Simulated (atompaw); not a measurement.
Scattering properties, PAW (atompaw) potential for H (Z = 1)

H (Z = 1), PAW, made with atompaw 4.2.0.5 (LDA (PW92), scalar-relativistic). Core none, reference 1s1. Waves: 1s (bound): rc 0.85 bohr; 1s channel at 1 Ry: rc 0.85 bohr. Local part: bessel scheme, radius 0.65 bohr. Core correction: none. Augmentation charge: sinc compensation charge, radius 0.85 bohr; PAW radius 0.85 bohr; waves and projectors: custom rrkj gramschmidtortho.

The phase is arctan(r·u′/u) with u = r·R(r), unwrapped; energies in Ry, scanned from -2 to 5 Ry. A pole is an energy at which the radial function vanishes at the test radius. The pseudo phase is shifted by a multiple of π to meet the all-electron one at the reference energy, and phase errors are pseudo minus all-electron; the curves can meet again beyond the range given. Levels narrower than the energy grid can be missing from the lists of poles.

Problem. For each channel, where are the poles, and over which energies does the pseudopotential scatter like the atom?

Solution.

| channel | radius (bohr) | reference energy (Ry) | poles, all-electron | poles, pseudo | unbroken range about the reference energy with phases within 0.05 rad | phase error 1 Ry above the reference energy (rad) |
| --- | --- | --- | --- | --- | --- | --- |
| s | 0.85 | -0.47 | none | none | the whole range | -0.000 |

Phases in the s channel:

```tsv
E (Ry)	all-electron	pseudo
-2.00	0.615	0.615
-1.76	0.564	0.564
-1.52	0.507	0.507
-1.28	0.445	0.445
-1.04	0.375	0.375
-0.80	0.299	0.299
-0.56	0.216	0.216
-0.32	0.126	0.126
-0.08	0.030	0.030
0.16	-0.071	-0.071
0.40	-0.175	-0.175
0.64	-0.280	-0.280
0.88	-0.384	-0.384
1.12	-0.485	-0.485
1.36	-0.581	-0.581
1.60	-0.671	-0.671
1.84	-0.754	-0.754
2.08	-0.831	-0.831
2.32	-0.900	-0.900
2.56	-0.963	-0.963
2.80	-1.020	-1.020
3.04	-1.072	-1.072
3.28	-1.118	-1.118
3.52	-1.161	-1.161
3.76	-1.199	-1.199
4.00	-1.234	-1.234
4.24	-1.266	-1.266
4.48	-1.296	-1.296
4.72	-1.323	-1.323
4.96	-1.348	-1.348
```

The atompaw run behind this took 0.35 s of wall time on one thread (processor not recorded).
